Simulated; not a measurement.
**Nudged elastic band run: GeH6O**

Input:

```yaml
crystal:
  periodic: [false, false, false]
  atoms:
    - { symbol: Ge, position_ang: [-0.236632, 0.397075, -0.193533] }
    - { symbol: O, position_ang: [0.191437, -0.010275, 1.489805] }
    - { symbol: H, position_ang: [-0.593447, -0.258646, 2.014824] }
    - { symbol: H, position_ang: [1.10429, 0.815633, -0.818361] }
    - { symbol: H, position_ang: [-1.249237, 1.570065, -0.206749] }
    - { symbol: H, position_ang: [-0.844474, -0.831762, -0.914868] }
    - { symbol: H, position_ang: [1.342026, -2.652324, 1.948289] }
    - { symbol: H, position_ang: [1.092437, -1.914365, 1.818891] }
basis:
  gaussian: { orbitals: def2-SVP }
hamiltonian:
  xc: lda
neb:
  order_check: false
  images: 9
  f_tol: 0.05
  max_iterations: 60
  final_atoms:
    - { symbol: Ge, position_ang: [0.38042195, 0.01746484, -0.30831483] }
    - { symbol: O, position_ang: [-0.55112683, -0.63473385, 2.41868234] }
    - { symbol: H, position_ang: [-1.00018435, -1.37849289, 1.97321959] }
    - { symbol: H, position_ang: [0.95891598, 0.25880484, -1.72374848] }
    - { symbol: H, position_ang: [0.16992864, 1.36286221, 0.39769011] }
    - { symbol: H, position_ang: [-0.9438732, -0.75489871, -0.46291856] }
    - { symbol: H, position_ang: [1.40424256, -0.85456833, 0.45421425] }
    - { symbol: H, position_ang: [0.38807525, -0.90103711, 2.38947356] }
  initial_path:
    images:
      - { positions_ang: [[-0.236632, 0.397075, -0.193533], [0.191437, -0.010275, 1.489805], [-0.593447, -0.258646, 2.014824], [1.10429, 0.815633, -0.818361], [-1.249237, 1.570065, -0.206749], [-0.844474, -0.831762, -0.914868], [1.342026, -2.652324, 1.948289], [1.092437, -1.914365, 1.818891]] }
      - { positions_ang: [[-0.19604605, 0.32574319, -0.1486512], [0.1623559, -0.02944014, 1.62070468], [-0.64321498, -0.2942521, 2.11046877], [1.164817, 0.67629738, -0.76185587], [-1.16262937, 1.5192347, -0.23919561], [-0.82527476, -0.90671908, -0.84117651], [1.27203306, -2.40860741, 1.65364972], [1.0343592, -1.76685553, 1.74435403]] }
      - { positions_ang: [[-0.15546009, 0.25441137, -0.1037694], [0.1332748, -0.04860529, 1.75160436], [-0.69298297, -0.3298582, 2.20611354], [1.22534401, 0.53696176, -0.70535074], [-1.07602174, 1.4684044, -0.27164223], [-0.80607552, -0.98167617, -0.76748502], [1.20204011, -2.16489082, 1.35901043], [0.9762814, -1.61934607, 1.66981706]] }
      - { positions_ang: [[-0.11487414, 0.18307956, -0.0588876], [0.10419369, -0.06777043, 1.88250404], [-0.74275095, -0.3654643, 2.30175831], [1.28587101, 0.39762615, -0.64884561], [-0.9894141, 1.41757411, -0.30408884], [-0.78687628, -1.05663325, -0.69379352], [1.13204717, -1.92117422, 1.06437115], [0.9182036, -1.4718366, 1.59528009]] }
      - { positions_ang: [[-0.07428818, 0.11174775, -0.0140058], [0.07511259, -0.08693558, 2.01340372], [-0.79251893, -0.4010704, 2.39740308], [1.34639802, 0.25829053, -0.59234048], [-0.90280647, 1.36674381, -0.33653546], [-0.76767704, -1.13159034, -0.62010203], [1.06205422, -1.67745763, 0.76973187], [0.8601258, -1.32432714, 1.52074312]] }
      - { positions_ang: [[-0.03370223, 0.04041593, 0.03087599], [0.04603149, -0.10610072, 2.1443034], [-0.84228692, -0.43667649, 2.49304785], [1.40692502, 0.11895491, -0.53583536], [-0.81619884, 1.31591351, -0.36898207], [-0.7484778, -1.20654742, -0.54641054], [0.99206128, -1.43374104, 0.47509258], [0.802048, -1.17681767, 1.44620615]] }
      - { positions_ang: [[0.04912261, 0.03582571, -0.03696217], [-0.07340018, -0.21182735, 2.19917919], [-0.8738664, -0.62503977, 2.3890822], [1.31732321, 0.1469249, -0.77341798], [-0.61897334, 1.32530325, -0.21564764], [-0.78755688, -1.11621768, -0.52971214], [1.07449753, -1.3179065, 0.47091692], [0.71925345, -1.12166156, 1.63485963]] }
      - { positions_ang: [[0.13194744, 0.03123549, -0.10480033], [-0.19283184, -0.31755397, 2.25405498], [-0.90544589, -0.81340305, 2.28511655], [1.2277214, 0.17489488, -1.01100061], [-0.42174785, 1.33469299, -0.0623132], [-0.82663596, -1.02588794, -0.51301375], [1.15693379, -1.20207196, 0.46674125], [0.6364589, -1.06650545, 1.82351311]] }
      - { positions_ang: [[0.21477228, 0.02664528, -0.1726385], [-0.3122635, -0.4232806, 2.30893077], [-0.93702538, -1.00176633, 2.18115089], [1.1381196, 0.20286487, -1.24858323], [-0.22452235, 1.34408273, 0.09102124], [-0.86571504, -0.9355582, -0.49631535], [1.23937005, -1.08623741, 0.46256558], [0.55366435, -1.01134933, 2.0121666]] }
      - { positions_ang: [[0.29759711, 0.02205506, -0.24047666], [-0.43169517, -0.52900723, 2.36380655], [-0.96860486, -1.19012961, 2.07718524], [1.04851779, 0.23083485, -1.48616586], [-0.02729685, 1.35347247, 0.24435567], [-0.90479412, -0.84522846, -0.47961695], [1.32180631, -0.97040287, 0.45838992], [0.4708698, -0.95619322, 2.20082008]] }
      - { positions_ang: [[0.38042195, 0.01746484, -0.30831483], [-0.55112683, -0.63473385, 2.41868234], [-1.00018435, -1.37849289, 1.97321959], [0.95891598, 0.25880484, -1.72374848], [0.16992864, 1.36286221, 0.39769011], [-0.9438732, -0.75489871, -0.46291856], [1.40424256, -0.85456833, 0.45421425], [0.38807525, -0.90103711, 2.38947356]] }
```

Launched with:

```bash
$ dft run input.yaml --threads 2 --pin off --max-ram 3072MiB --backend cpu --events-out ev --progress --plain --runs-dir out
```

Output, in part (warnings, iteration lines, the closing report on the highest movable image, with atoms numbered from 0):

```
NEB end point (image 0): max|allowed force component| = 1.582e-2 eV/Å (the criterion of neb.relax_end_points is 1.000e-2)
NEB end point (image 10): max|allowed force component| = 2.049e-2 eV/Å (the criterion of neb.relax_end_points is 1.000e-2)
NEB iter   1: max|band force component| = 9.227e0 eV/Å  barrier→ = 2.4011 eV  barrier← = 2.5341 eV  Δτ_max = 0.2000 Å  (269 SCF iters)
NEB iter   2: max|band force component| = 2.274e0 eV/Å  barrier→ = 1.5386 eV  barrier← = 1.6716 eV  Δτ_max = 0.1984 Å  (265 SCF iters)
NEB iter   3: max|band force component| = 1.263e0 eV/Å  barrier→ = 1.4033 eV  barrier← = 1.5363 eV  Δτ_max = 0.1914 Å  (244 SCF iters)
NEB iter   4: max|band force component| = 2.520e0 eV/Å  barrier→ = 1.2970 eV  barrier← = 1.4301 eV  Δτ_max = 0.0923 Å  (230 SCF iters)
NEB iter   5: max|band force component| = 6.514e-1 eV/Å  barrier→ = 1.2324 eV  barrier← = 1.3655 eV  CI = image 6  Δτ_max = 0.1888 Å  (223 SCF iters)
NEB iter   6: max|band force component| = 4.153e-1 eV/Å  barrier→ = 1.3741 eV  barrier← = 1.5072 eV  CI = image 6  Δτ_max = 0.1072 Å  (233 SCF iters)
NEB iter   7: max|band force component| = 3.680e-1 eV/Å  barrier→ = 1.3342 eV  barrier← = 1.4672 eV  CI = image 6  Δτ_max = 0.1533 Å  (221 SCF iters)
NEB iter   8: max|band force component| = 6.170e-1 eV/Å  barrier→ = 1.3260 eV  barrier← = 1.4590 eV  CI = image 6  Δτ_max = 0.0777 Å  (222 SCF iters)
NEB iter   9: max|band force component| = 3.588e-1 eV/Å  barrier→ = 1.3148 eV  barrier← = 1.4479 eV  CI = image 6  Δτ_max = 0.0786 Å  (222 SCF iters)
NEB iter  10: max|band force component| = 3.817e-1 eV/Å  barrier→ = 1.3056 eV  barrier← = 1.4386 eV  CI = image 6  Δτ_max = 0.0393 Å  (216 SCF iters)
NEB iter  11: max|band force component| = 2.442e-1 eV/Å  barrier→ = 1.3027 eV  barrier← = 1.4357 eV  CI = image 6  Δτ_max = 0.0393 Å  (217 SCF iters)
NEB iter  12: max|band force component| = 1.934e-1 eV/Å  barrier→ = 1.3003 eV  barrier← = 1.4334 eV  CI = image 6  Δτ_max = 0.0814 Å  (222 SCF iters)
NEB iter  13: max|band force component| = 2.799e0 eV/Å  barrier→ = 1.2992 eV  barrier← = 1.4323 eV  CI = image 6  Δτ_max = 0.0390 Å  (225 SCF iters)
NEB iter  14: max|band force component| = 1.154e0 eV/Å  barrier→ = 1.2991 eV  barrier← = 1.4321 eV  CI = image 6  Δτ_max = 0.0778 Å  (219 SCF iters)
NEB iter  15: max|band force component| = 4.431e-1 eV/Å  barrier→ = 1.2988 eV  barrier← = 1.4318 eV  CI = image 6  Δτ_max = 0.0708 Å  (228 SCF iters)
NEB iter  16: max|band force component| = 1.622e-1 eV/Å  barrier→ = 1.2986 eV  barrier← = 1.4317 eV  CI = image 6  Δτ_max = 0.0625 Å  (191 SCF iters)
NEB iter  17: max|band force component| = 1.489e-1 eV/Å  barrier→ = 1.2986 eV  barrier← = 1.4316 eV  CI = image 6  Δτ_max = 0.0339 Å  (188 SCF iters)
NEB iter  18: max|band force component| = 6.181e-2 eV/Å  barrier→ = 1.2984 eV  barrier← = 1.4315 eV  CI = image 6  Δτ_max = 0.0146 Å  (201 SCF iters)
NEB iter  19: max|band force component| = 4.106e-2 eV/Å  barrier→ = 1.2983 eV  barrier← = 1.4314 eV  CI = image 6  Δτ_max = 0.0000 Å  (410 SCF iters)
Total energy: -58549.65829886 eV, -2151.6602560993 hartree
Atom 0 at     0.062532    -0.121847    -0.042293 Å, force     0.000211    -0.003973     0.007383 eV/Å
Atom 1 at     0.130562    -0.152253     1.958949 Å, force    -0.011535    -0.004489    -0.007069 eV/Å
Atom 2 at    -0.739641    -0.191753     2.417006 Å, force     0.002915     0.005954     0.001753 eV/Å
Atom 3 at     1.364554     0.388472    -0.686884 Å, force     0.001344    -0.000915    -0.001628 eV/Å
Atom 4 at    -0.893695     1.115561     0.091777 Å, force    -0.001302     0.001840    -0.000656 eV/Å
Atom 5 at    -0.732199    -1.153792    -0.878181 Å, force    -0.000661     0.003499     0.001181 eV/Å
Atom 6 at     0.985933    -1.615260     0.669811 Å, force     0.003164     0.002866     0.001101 eV/Å
Atom 7 at     0.628355    -1.153727     1.608115 Å, force     0.005865    -0.004783    -0.002065 eV/Å
Dipole moment:    -0.300813    -0.010525     0.193914 e Å
```

It converged. A vibrational analysis at the climbing image gives one clearly imaginary mode, 1087i cm⁻¹: a first-order saddle point. The orbitals stay closed-shell, which can raise the energy where a bond breaks towards radicals; this wasn't checked here.

Final band (atoms are numbered from 1 in the order of the input):

```csv
image,path coordinate (Å),energy (eV),Ge1–O2 (Å),H7–H8 (Å),Ge1–H7 (Å)
0,0.00,0.00,1.78,0.79,4.05
1,0.49,0.00,1.78,0.79,3.75
2,0.98,0.01,1.78,0.79,3.46
3,1.47,0.02,1.78,0.79,3.08
4,1.97,0.15,1.80,0.80,2.61
5,2.46,0.66,1.85,0.84,2.20
6,2.95,1.30,2.00,1.11,1.89
7,3.98,0.19,2.78,1.55,1.57
8,5.01,-0.01,3.29,1.92,1.55
9,6.04,-0.07,3.11,1.93,1.55
10,7.07,-0.13,2.95,2.19,1.55
```

Run time: 85 s on 2 threads of Arm Neoverse V2, with other jobs on the host, peak memory 0.15 GiB.
